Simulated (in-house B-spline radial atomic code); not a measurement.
Checks on a self-consistent run for Es⁸⁺, [Xe] 4f14 (5d3/2)4 (5d5/2)5 (5f5/2)4 (5f7/2)1 6s2 6p6 (10g9/2)1. Method: Dirac-Hartree-Fock, average of the jj configuration, Fermi nucleus of rms radius 5.85048 fm. Calculated with an all-electron radial atomic-structure program (B-spline basis).

| orbital | q | ε (Eh) | <1/r> | <r²> | small-component weight |
| --- | --- | --- | --- | --- | --- |
| 1s1/2 | 2 | -5131.26390 | 140.528 | 0.000211478 | 0.15142 |
| 2s1/2 | 2 | -998.42505 | 36.1673 | 0.0030737 | 0.036254 |
| 2p1/2 | 2 | -964.61042 | 36.1448 | 0.00208332 | 0.036456 |
| 2p3/2 | 4 | -760.49504 | 24.8108 | 0.00323728 | 0.029825 |
| 3s1/2 | 2 | -265.68707 | 13.0435 | 0.0199289 | 0.012591 |
| 3p1/2 | 2 | -250.24118 | 12.9496 | 0.017783 | 0.012557 |
| 3p3/2 | 4 | -201.85313 | 9.95207 | 0.0237812 | 0.010622 |
| 3d3/2 | 4 | -177.98019 | 9.83321 | 0.0177281 | 0.010474 |
| 3d5/2 | 6 | -168.63253 | 9.27738 | 0.0193009 | 0.010011 |
| 4s1/2 | 2 | -76.65539 | 5.58665 | 0.090917 | 0.0046818 |
| 4p1/2 | 2 | -69.48350 | 5.47849 | 0.0898883 | 0.0045851 |
| 4p3/2 | 4 | -56.23335 | 4.47951 | 0.114831 | 0.0038863 |
| 4d3/2 | 4 | -44.93615 | 4.29926 | 0.112191 | 0.0036564 |
| 4d5/2 | 6 | -42.52860 | 4.09925 | 0.120128 | 0.0034766 |
| 4f5/2 | 6 | -27.66909 | 3.85161 | 0.109102 | 0.0031199 |
| 4f7/2 | 8 | -26.96097 | 3.77595 | 0.112721 | 0.0030445 |
| 5s1/2 | 2 | -22.57240 | 2.52203 | 0.372579 | 0.0015943 |
| 5p1/2 | 2 | -19.58667 | 2.41129 | 0.397785 | 0.0014943 |
| 5p3/2 | 4 | -16.00015 | 2.05165 | 0.499184 | 0.001256 |
| 5d3/2 | 4 | -11.56359 | 1.84354 | 0.594445 | 0.0010503 |
| 5d5/2 | 5 | -10.81977 | 1.77714 | 0.631066 | 0.0010034 |
| 5f5/2 | 4 | -5.85652 | 1.42165 | 0.941414 | 0.00067624 |
| 5f7/2 | 1 | -5.66563 | 1.3888 | 0.982598 | 0.00065004 |
| 6s1/2 | 2 | -7.48994 | 1.16121 | 1.5237 | 0.00048374 |
| 6p1/2 | 2 | -6.34510 | 1.09142 | 1.71317 | 0.00044207 |
| 6p3/2 | 4 | -5.46249 | 0.940009 | 2.1529 | 0.00035509 |
| 10g9/2 | 1 | -0.43706 | 0.112342 | 228.944 | 1.8733e-05 |

Electron-electron repulsion V_ee = 11473.1742 hartree.

(1) What total energy follows from the eigenvalues?

(2) Does the Dirac virial theorem hold?

(3) What diamagnetic shielding (Lamb formula) and susceptibility (Langevin formula) do the radii give?

Answers

(1) The eigenvalues count the repulsion twice, so E = Σqε - V_ee = -22455.114 - 11473.174 = -33928.289 hartree; the run printed -33928.289.

(2) For a point nucleus E = -2c²Σq·w, with w the small-component weight. Here Σq·w = 0.90202 and c = 137.0360, so the ratio E/(-2c²Σq·w) is 1.001490; the finite nucleus accounts for the departure from 1.

(3) σ = (α²/3)Σq<1/r> = 896.66/(3·137.036²) = 15916 ppm, and χ = -0.79199×10⁻⁶·Σq<r²> = -207.3×10⁻⁶ cm³/mol with Σq<r²> = 261.78 bohr². Both are non-relativistic formulas without the paramagnetism of open shells; for so heavy an element the full relativistic shielding is larger by tens of per cent and can be twice as large.

Run time: the calculation behind this took 2.1 s of wall time on one thread (processor not recorded).
